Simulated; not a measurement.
Results of a calculation; reference values are marked as such.
Q: Numerical settings for the mendelevium ion Md+, [Rn] 5f13 7s1. Code: a radial shooting solver on a logarithmic mesh with Libxc functionals. Model: scalar-relativistic Kohn-Sham, r2SCAN, spin-polarised, spherical densities, finite nucleus; open shells are filled with parallel spins first (spin-orbit coupling, left out, can overturn this in heavy ions); meta-GGA in the generalised Kohn-Sham scheme; Fermi nuclear charge, rms radius 5.89 fm (estimated from 0.836 A^(1/3) + 0.57 fm). The defaults (mesh step 0.008 in ln r, mesh end at 40 bohr or more with all orbitals vanishing there, Anderson mixing 0.5 over 9 steps, residual threshold near 1e-9 with the energy settled to 1e-9 hartree or 1e-11 of itself, here a cap of 71 iterations) give E = -35612.476 hartree and 7s at -10.128 eV in 13 iterations. Run on one thread of a shared host, so times are rough (Arm Neoverse V1): 0.35 s of CPU time, 0.35 s wall, 13 iterations on 2398 mesh points. One setting is changed at a time: mesh step in ln r 0.003; mesh step in ln r 0.2; mesh step in ln r 0.05; mesh end (bohr) 5; mesh end (bohr) 12; residual threshold 0.01; residual threshold 1e-05; mixing 1; linear mixing, mixing 0.5; linear mixing, mixing 0.2; mixing history 2; iteration cap 3. Which runs fail to converge, and which converge to a wrong energy?

A: Not converged within the cap: mesh step in ln r 0.2; mesh step in ln r 0.05; iteration cap 3. Settings that end as converged yet miss the energy by more than 1 mhartree: mesh end (bohr) 5 (+0.087 hartree).
